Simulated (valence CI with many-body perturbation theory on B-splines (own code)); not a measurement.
# Bh XXXVII: E2, M1 decay

Method: valence CI with perturbative core correlation (CI+MBPT): three valence electrons over a frozen Dirac-Fock core [Xe] 4f14, a basis of 7 s, 7 p, 8 d, 6 f, 4 g, 1 h functions for each j, with the one-electron correlation potential Σ1, the two-electron term Σ2, the three-electron term Σ3, Breit, model QED; selected CI, second order for the rest, scaled by the run's own slope (own B-spline code, finite nucleus).

The last digits are not significant, and no measured levels were compared; by estimate large intervals hold to a few tenths of a per cent, small ones and those within an open d or f shell to about a per cent. The list stops below the first excitations out of the core.

Lines 1 to 50 of 52 in falling wavelength, among levels below 118.480 eV, chosen from the decays that carry over 1 % of a level's rate. Wavelengths and rates use the calculated energies. Electric multipoles are in the length gauge, E1 and E2 with the static RPA response of the core. Weak lines are less certain than strong ones. Lines between different terms over intervals too small for the method are left out, as are lines whose strength nearly cancels. The highest levels of a list are the least certain.

Levels are named by their leading jj configuration (3d3/2^4 stands for four electrons in 3d with j = 3/2), which in mixed levels can hold well under half, so a name can repeat and another be missing. Letters in brackets count levels of one name in rising energy.

```csv
λ vac (Å),Upper,Lower,Type,A (s⁻¹),Branch %
3831,(5d3/2^2 5d5/2) J=9/2,(5d3/2^2 5d5/2) J=5/2 [a],E2,1.11e-04,100.0
3817,(5d3/2^2 5d5/2) J=7/2,(5d3/2^2 5d5/2) J=5/2 [a],M1,1.90e+02,24.1
1438,(5d3/2^2 5d5/2) J=5/2 [b],(5d3/2^2 5d5/2) J=3/2,M1,7.09e+02,3.4
1216,(5d3/2^2 5d5/2) J=5/2 [b],(5d3/2^2 5d5/2) J=5/2 [a],M1,2.66e+02,1.3
539.8,(5d5/2^3) J=3/2,(5d3/2 5d5/2^2) J=3/2 [b],M1,1.51e+04,2.9
539.2,(5d3/2 5d5/2^2) J=3/2 [a],(5d3/2^2 5d5/2) J=5/2 [b],M1,1.28e+04,2.6
516.2,(5d3/2 5d5/2^2) J=5/2 [a],(5d3/2^2 5d5/2) J=5/2 [b],M1,6.49e+04,23.5
476.6,(5d5/2^3) J=5/2,(5d3/2 5d5/2^2) J=3/2 [b],M1,3.56e+04,6.0
459.0,(5d3/2 5d5/2^2) J=5/2 [b],(5d3/2^2 5d5/2) J=5/2 [b],M1,7.46e+04,46.7
458.4,(5d3/2 5d5/2^2) J=7/2 [b],(5d3/2^2 5d5/2) J=5/2 [b],M1,2.12e+04,16.6
455.8,(5d3/2 5d5/2^2) J=7/2 [a],(5d3/2^2 5d5/2) J=7/2,M1,8.21e+04,18.8
449.9,(5d5/2^3) J=9/2,(5d3/2 5d5/2^2) J=11/2,M1,1.82e+04,3.6
446.5,(5d3/2^2 5d5/2) J=5/2 [a],(5d3/2^3) J=3/2,M1,2.51e+05,100.0
430.1,(5d3/2 5d5/2^2) J=9/2,(5d3/2^2 5d5/2) J=7/2,M1,9.35e+04,36.4
429.9,(5d3/2 5d5/2^2) J=9/2,(5d3/2^2 5d5/2) J=9/2,M1,1.62e+05,63.2
428.6,(5d5/2^3) J=3/2,(5d3/2 5d5/2^2) J=5/2 [b],M1,1.94e+04,3.7
422.5,(5d3/2^2 5d5/2) J=3/2,(5d3/2^3) J=3/2,M1,1.95e+05,99.8
413.9,(5d3/2 5d5/2^2) J=3/2 [a],(5d3/2^2 5d5/2) J=1/2,M1,5.13e+04,10.6
407.7,(5d5/2^3) J=9/2,(5d3/2 5d5/2^2) J=9/2,M1,1.97e+05,39.4
407.2,(5d3/2 5d5/2^2) J=7/2 [a],(5d3/2^2 5d5/2) J=5/2 [a],M1,3.53e+05,80.8
402.0,(5d3/2 5d5/2^2) J=1/2,(5d3/2^2 5d5/2) J=1/2,M1,3.04e+05,93.0
400.4,(5d3/2 5d5/2^2) J=5/2 [a],(5d3/2^2 5d5/2) J=7/2,M1,9.14e+03,3.3
399.9,(5d3/2^2 5d5/2) J=1/2,(5d3/2^3) J=3/2,M1,7.25e+04,97.7
399.9,(5d3/2^2 5d5/2) J=1/2,(5d3/2^3) J=3/2,E2,1.66e+03,2.2
399.7,(5d3/2^2 5d5/2) J=7/2,(5d3/2^3) J=3/2,E2,5.97e+02,75.9
392.2,(5d3/2 5d5/2^2) J=3/2 [a],(5d3/2^2 5d5/2) J=3/2,M1,2.94e+05,60.6
391.3,(5d3/2 5d5/2^2) J=11/2,(5d3/2^2 5d5/2) J=9/2,M1,9.94e+04,99.4
388.5,(5d5/2^3) J=3/2,(5d3/2 5d5/2^2) J=5/2 [a],M1,1.63e+05,31.3
388.3,(5d5/2^3) J=5/2,(5d3/2 5d5/2^2) J=7/2 [b],M1,5.51e+04,9.2
387.8,(5d5/2^3) J=5/2,(5d3/2 5d5/2^2) J=5/2 [b],M1,8.46e+04,14.1
387.0,(5d5/2^3) J=9/2,(5d3/2 5d5/2^2) J=7/2 [a],M1,2.79e+05,55.7
386.8,(5d5/2^3) J=3/2,(5d3/2 5d5/2^2) J=1/2,M1,1.27e+05,24.3
381.5,(5d3/2 5d5/2^2) J=1/2,(5d3/2^2 5d5/2) J=3/2,M1,1.98e+04,6.0
379.8,(5d3/2 5d5/2^2) J=5/2 [a],(5d3/2^2 5d5/2) J=3/2,M1,1.73e+05,62.6
376.4,(5d5/2^3) J=3/2,(5d3/2 5d5/2^2) J=3/2 [a],M1,1.92e+05,36.9
376.1,(5d3/2 5d5/2^2) J=3/2 [b],(5d3/2^2 5d5/2) J=5/2 [b],M1,1.54e+05,67.1
373.6,(5d3/2 5d5/2^2) J=3/2 [a],(5d3/2^2 5d5/2) J=5/2 [a],M1,1.25e+05,25.8
365.1,(5d3/2 5d5/2^2) J=5/2 [b],(5d3/2^2 5d5/2) J=7/2,M1,7.58e+04,47.4
364.7,(5d3/2 5d5/2^2) J=7/2 [b],(5d3/2^2 5d5/2) J=7/2,M1,5.44e+04,42.7
364.6,(5d3/2 5d5/2^2) J=7/2 [b],(5d3/2^2 5d5/2) J=9/2,M1,4.19e+04,32.9
362.3,(5d3/2 5d5/2^2) J=5/2 [a],(5d3/2^2 5d5/2) J=5/2 [a],M1,2.75e+04,10.0
354.6,(5d5/2^3) J=5/2,(5d3/2 5d5/2^2) J=5/2 [a],M1,1.57e+05,26.3
344.5,(5d5/2^3) J=5/2,(5d3/2 5d5/2^2) J=3/2 [a],M1,1.70e+05,28.4
333.2,(5d3/2 5d5/2^2) J=5/2 [b],(5d3/2^2 5d5/2) J=5/2 [a],M1,7.22e+03,4.5
332.9,(5d3/2 5d5/2^2) J=7/2 [b],(5d3/2^2 5d5/2) J=5/2 [a],M1,7.18e+03,5.6
326.6,(5d3/2^2 5d5/2) J=5/2 [b],(5d3/2^3) J=3/2,M1,1.88e+04,90.2
326.6,(5d3/2^2 5d5/2) J=5/2 [b],(5d3/2^3) J=3/2,E2,8.71e+02,4.2
320.1,(5d5/2^3) J=5/2,(5d3/2 5d5/2^2) J=7/2 [a],M1,8.97e+04,15.0
310.6,(5d3/2 5d5/2^2) J=3/2 [b],(5d3/2^2 5d5/2) J=7/2,E2,2.59e+03,1.1
310.5,(5d3/2 5d5/2^2) J=3/2 [b],(5d3/2^2 5d5/2) J=1/2,M1,3.58e+03,1.6
```

Run time: the calculation behind this took 59 s of wall time on one thread of Intel Xeon at 2.3 GHz. The host was shared with other jobs, which can slow a run.
